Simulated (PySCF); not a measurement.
Species: `C=CP(CC)C(F)=C(F)F`. The columns A, B, C and D hold Mulliken, IAO, Hirshfeld and ESP-fitted charges (e) of one PBE0/pcSseg-1 density (PySCF), in a shuffled order. Coordinates in Å (GFN2-xTB); the density's dipole moment is (-1.99, 0.27, -1.14) D.

| atom | x | y | z | A | B | C | D |
| --- | --- | --- | --- | --- | --- | --- | --- |
| C1 | -0.988 | 2.293 | 0.020 | -0.099 | -0.078 | -0.278 | -0.345 |
| C2 | -0.201 | 1.274 | -0.277 | -0.441 | -0.097 | -0.334 | -0.062 |
| P3 | 0.079 | -0.106 | 0.886 | +0.458 | +0.156 | +0.516 | -0.268 |
| C4 | -0.511 | -1.485 | -0.221 | -0.477 | -0.111 | -0.424 | +0.220 |
| C5 | -2.031 | -1.482 | -0.301 | -0.258 | -0.121 | -0.418 | -0.354 |
| C6 | 1.872 | -0.342 | 0.532 | -0.090 | -0.019 | -0.022 | +0.221 |
| F7 | 2.300 | -1.604 | 0.330 | -0.268 | -0.074 | -0.259 | -0.193 |
| C8 | 2.775 | 0.628 | 0.620 | +0.572 | +0.138 | +0.501 | +0.192 |
| F9 | 4.087 | 0.515 | 0.460 | -0.236 | -0.069 | -0.234 | -0.114 |
| F10 | 2.438 | 1.893 | 0.850 | -0.237 | -0.060 | -0.241 | -0.094 |
| H11 | -1.471 | 2.370 | 0.980 | +0.123 | +0.048 | +0.155 | +0.193 |
| H12 | -1.179 | 3.093 | -0.678 | +0.128 | +0.055 | +0.158 | +0.161 |
| H13 | 0.288 | 1.202 | -1.243 | +0.140 | +0.040 | +0.147 | +0.113 |
| H14 | -0.070 | -1.371 | -1.216 | +0.149 | +0.036 | +0.140 | -0.020 |
| H15 | -0.158 | -2.426 | 0.208 | +0.162 | +0.039 | +0.156 | +0.053 |
| H16 | -2.379 | -2.295 | -0.935 | +0.129 | +0.046 | +0.149 | +0.073 |
| H17 | -2.393 | -0.543 | -0.716 | +0.125 | +0.033 | +0.142 | +0.117 |
| H18 | -2.466 | -1.606 | 0.689 | +0.122 | +0.038 | +0.143 | +0.110 |

Q: Which column most likely holds the ESP-fitted charges?

A: D. Σ q r misses the density's dipole by 0.07 D (D), 1.71 D (B), 2.97 D (C), 3.53 D (A). Charges fitted to the outside potential are the only set here that is tied to the molecule's multipoles.

Q: And the Hirshfeld charges?

A: B. The mean sizes are 0.070 e (B), 0.161 e (D), 0.234 e (A), 0.245 e (C), and Hirshfeld charges are commonly the smallest of these schemes.

As computed, A = Mulliken, B = Hirshfeld, C = IAO, D = ESP-fitted. Hydrogens on carbon: Mulliken +0.12 to +0.16, Hirshfeld +0.03 to +0.06, IAO +0.14 to +0.16, ESP-fitted -0.02 to +0.19 e.

The ESP scheme is a least-squares fit of atom-centred charges to the potential on four shells outside the van der Waals surface, with the total charge fixed. The IAO scheme projects the occupied orbitals on a minimal set of polarised atomic orbitals and counts the electrons in each atom's part of it.

Geometry: GFN2-xTB, one conformer, isolated molecule.

The values belong to the conformer `[CH2:1]=[CH:2][P:3]([CH2:4][CH3:5])[C:6]([F:7])=[C:8]([F:9])[F:10]`: C1–C2–P3–C4 122°, C2–P3–C4–C5 -75°, C2–P3–C6–F7 -133°.

The PBE0/pcSseg-1 NMR shielding run behind this (18 atoms in its input) took 1.7 min (wall time) on one thread (processor not recorded).
